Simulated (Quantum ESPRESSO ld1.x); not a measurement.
All-electron atom: Pa72+ in [Ar] 3d1.

Calculated with ld1.x of Quantum ESPRESSO 7.5: scalar-relativistic Kohn-Sham, PBE, spin-unpolarised, spherical densities, point nucleus.

Energy parts (hartree):
| part | energy |
|---|---|
| total | -21082.747 |
| kinetic | 25629.807 |
| electron-nucleus | -48539.804 |
| Hartree | 2067.286 |
| exchange-correlation | -240.035 |

Orbitals (lengths in bohr, moments of r in powers of bohr; r(90%) holds 90 % of the orbital's charge):
\begin{tabular}{lrrrrr}
orbital & occ. & eigenvalue (hartree) & <r> & r(90%) & <r^2> \\ \hline
1s & 2 & -4376.5038 & 0.01386 & 0.0256 & 0.0002693 \\
2s & 2 & -989.7776 & 0.05781 & 0.0901 & 0.003973 \\
2p & 6 & -861.5091 & 0.05363 & 0.0875 & 0.003517 \\
3s & 2 & -385.4339 & 0.1424 & 0.208 & 0.02317 \\
3p & 6 & -348.6657 & 0.1439 & 0.214 & 0.02398 \\
3d & 1 & -321.9942 & 0.1285 & 0.196 & 0.01904 \\
\end{tabular}

The highest occupied level is 3d at -8761.9 eV. For comparison, the ionisation energy in NIST's Atomic Spectra Database is 8960 eV (theoretical). In exact Kohn-Sham theory the highest level is minus the ionisation energy, but local and semilocal functionals leave it too shallow, through self-interaction and a potential that decays too fast; potentials with the right tail come closer.

Beside tabulated values, note that spin-unpolarised runs miss the spin-polarisation part of the exchange energy of open shells, and scalar-relativistic runs lack spin-orbit coupling.

Cost: the calculation behind this took 0.56 s on one thread (processor not recorded).
